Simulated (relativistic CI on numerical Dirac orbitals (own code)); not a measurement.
**Ds46+: computed level list**

Method of calculation: Dirac-Coulomb-Breit CI, KLI orbitals optimised for each configuration, model QED, unscaled Slater integrals (own radial code, finite nucleus).

Configurations in the expansion (outside the closed core [Kr] 4d10): 4f14 5s2 5p2, 4f14 5s 5p3, 4f14 5s2 5p 5d, 4f14 5p4, 4f14 5s2 5d2, 4f14 5s2 5p 5f, 4f14 5s 5p2 5d, 4f14 5s2 5p 5g, 4f14 5s2 5f2, 4f14 5s 5p2 5f, 4f14 5p2 5d2, 4f12 5s2 5p4, 4f14 5s2 5d 5f, 4f14 5s 5p2 5g, 4f14 5s2 5p 6s, 4f14 5p3 5d, 4f14 5s 5p 5d2, 4f13 5s2 5p3, 4f14 5s2 5g2, 4f14 5s2 5d 6s, 4f13 5s 5p4, 4f14 5p2 5f2, 4f14 5s2 5d 5g, 4f14 5s2 5p 6p, 4f14 5p3 5f, 4f14 5s 5p 5d 5f, 4f14 5s2 5f 6s, 4f14 5p3 6s, 4f14 5s 5p 5d 6s, 4f13 5s 5p3 5d, 4f13 5s2 5p 5d2, 4f14 5p2 5g2, 4f14 5s 5p2 6s, 4f14 5s2 5p 6d, 4f13 5s2 5p2 5d, 4f14 5s2 5f 5g. Levels of other configurations are missing.

```csv
No.,Configuration,Term,J,E (10³ cm⁻¹),%,Landé g,Lifetime (s)
41,4f13 5p3(2P°),3G,4,5794.1,27,1.033,1.59e-09
42,4f13 5p3(2P°),3F,2,5805.6,46,0.872,2.29e-10
43,4f13 5p3(2P°),3F,3,5817.7,33,0.991,3.33e-10
44,5s 5p2(3P)<4P> 5d,5D,0,5906.7,82,,3.84e-12
45,5s 5p2(3P)<4P> 5d,5D,1,5911.2,50,1.126,5.79e-12
46,5s 5p2(3P)<4P> 5d,5F,2,5913.1,44,1.074,1.29e-12
47,5s 5p2(3P)<4P> 5d,5F,3,5936.3,43,1.127,3.60e-12
48,5s 5p2(1D)<2D> 5d,3G,4,5997.5,32,1.159,1.16e-11
49,5s 5p2(3P)<2P> 5d,3F,2,6046.7,63,0.945,2.74e-13
50,5s 5p2(3P)<4P> 5d,3D,3,6060.5,30,1.214,1.72e-13
51,5s 5p2(1D)<2D> 5d,3P,1,6067.6,21,1.338,1.79e-13
52,5s 5p2(1D)<2D> 5d,3D,2,6073.8,31,1.356,1.52e-13
53,5s 5p2(3P)<2P> 5d,3D,1,6086.4,39,1.149,1.95e-13
54,5s 5p2(1S)<2S> 5f,3F°,2,6086.9,45,0.646,5.98e-13
55,5s 5p2(1D)<2D> 5d,3G,3,6089.6,36,1.013,1.96e-13
56,5s 5p2(1S)<2S> 5f,3F°,3,6092.0,30,1.063,7.40e-13
57,5s 5p2(1D)<2D> 5d,3D,1,6165.9,42,0.982,9.95e-14
58,4f14 5s2 5p 6s,3P°,0,6165.9,100,,1.24e-13
59,4f14 5s2 5p 6s,3P°,1,6173.2,67,1.330,1.04e-13
60,5s 5p2(1S)<2S> 5f,3F°,4,6186.0,38,1.255,1.08e-12
61,5s 5p2(3P)<2P> 5d,3F,2,6189.7,32,0.995,9.11e-14
62,5s 5p2(1D)<2D> 5d,3P,0,6191.1,75,,1.07e-13
63,5s 5p2(3P)<4P> 5f,3G°,3,6217.4,25,1.013,9.85e-13
64,5s 5p2(3P)<4P> 5d,5D,4,6221.1,46,1.386,2.99e-11
65,5s 5p2(1D)<2D> 5d,3G,5,6297.3,62,1.269,3.34e-11
66,5s 5p2(3P)<4P> 5d,3P,2,6299.7,35,1.371,8.29e-13
67,5s 5p2(3P)<4P> 5d,3F,3,6342.7,43,1.265,7.92e-13
68,5s 5p2(1D)<2D> 5d,3D,3,6374.3,59,1.290,5.77e-13
69,5s 5p2(3P)<4P> 5d,3P,1,6375.2,36,1.143,8.23e-13
70,5s 5p2(1D)<2D> 5d,1G,4,6385.2,44,1.143,7.98e-13
71,5s 5p2(1D)<2D> 5d,1D,2,6392.2,34,1.117,6.60e-13
72,5s 5p2(3P)<2P> 5d,3D,3,6418.3,44,1.260,2.31e-13
73,5s 5p2(3P)<4P> 5d,3D,1,6437.8,39,0.912,4.47e-13
74,5s 5p2(3P)<2P> 5d,3F,4,6438.3,62,1.195,3.17e-13
75,5s 5p2(1D)<2D> 5d,3S,1,6485.6,30,1.365,3.74e-13
76,5s 5p2(3P)<4P> 5d,3P,0,6486.3,51,,5.36e-13
77,5s 5p2(3P)<2P> 5d,3D,2,6495.2,45,1.165,2.56e-13
78,5s 5p2(1D)<2D> 5d,1F,3,6503.3,46,1.069,2.32e-13
79,5s 5p2(3P)<2P> 5d,3P,2,6519.0,42,1.179,2.01e-13
80,4f14 5s2 5d2,3F,2,6583.0,66,0.789,7.83e-14
81,4f14 5s2 5p 6p,3D,1,6612.5,73,0.664,2.15e-13
82,4f14 5s2 5d2,3P,0,6628.1,45,,2.57e-13
83,5s 5p3(2P°),3P°,2,6641.6,50,1.468,3.02e-13
84,4f14 5s2 5p 6p,3P,0,6678.5,49,,7.72e-14
85,5s 5p3(2P°),1P°,1,6746.5,36,1.183,1.34e-13
```

Energies count from the lowest computed level; ° marks odd parity; lifetimes are radiative, by E1, M1, E2, M2 decay to levels of this space only. Percentages are summed over parent terms; the parents shown are those of the largest component, closed shells are left out there, and <> holds an intermediate term.

The mean weight of the leading LS term, summed over parents, in these 45 levels is 46 %, and that of the leading jj configuration (from the same eigenvectors) 96 %, so jj coupling describes them better and the LS labels are nominal.

At this charge energies of transitions that change n are usually good to better than 1 %, and those within a shell (Δn = 0) to a few per cent.

LS names give the leading component of a level, which can be under half, so a name can repeat, a term be missing and a line seem to break the LS rules.

The calculation behind this took 3.1 s on one thread (processor not recorded).
